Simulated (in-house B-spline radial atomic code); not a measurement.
RPA and G0W0 for the astatine ion At⁵⁺, [Xe] 4f14 5d10 6s2, as one setting changes: the share of exact exchange in the PBE hybrid start. A dash marks a level of low quasi-particle weight. Computed with a B-spline radial code for spherical atoms: all electrons, scalar-relativistic (spin-free one-electron X2C), finite nucleus, each spin shell either full or empty, empty states to l = 9 with an (l + 1/2)⁻⁴ tail; G0W0 by contour deformation at full frequency.

Without the two-electron picture change, the correlation of inner shells comes somewhat too large for so heavy an element.

```csv
share of exact exchange in the PBE hybrid start,mean-field level (eV),G0W0 level (eV),RPA correlation (Eh)
0,-68.78,6s -74.89,-7.3458
0.1,-69.24,6s -74.84,-7.2988
0.2,-69.69,6s -74.79,-7.2529
0.3,-70.15,6s -74.74,-7.208
0.4,-70.60,6s -74.70,-7.1641
0.5,?,?,?
0.6,-71.49,6s -74.60,-7.079
0.7,-71.94,6s -74.55,-7.0378
0.8,?,?,?
0.9,-72.83,6s -74.46,-6.9577
1,-73.27,6s -74.42,-6.9187
```

**Question.** What belongs in the row for 0.8?

**Answer.** mean-field level (eV): -72.39; G0W0 level (eV): 6s -74.51; RPA correlation (Eh): -6.9973.

**Question.** What belongs in the row for 0.5?

**Answer.** mean-field level (eV): -71.05; G0W0 level (eV): 6s -74.65; RPA correlation (Eh): -7.1211.

Timing: 11 timed runs behind this took 13 to 20 s of wall time each (median 18 s), on one thread of Intel Xeon Platinum 8488C (Sapphire Rapids). The hosts were shared, so the times are rough.
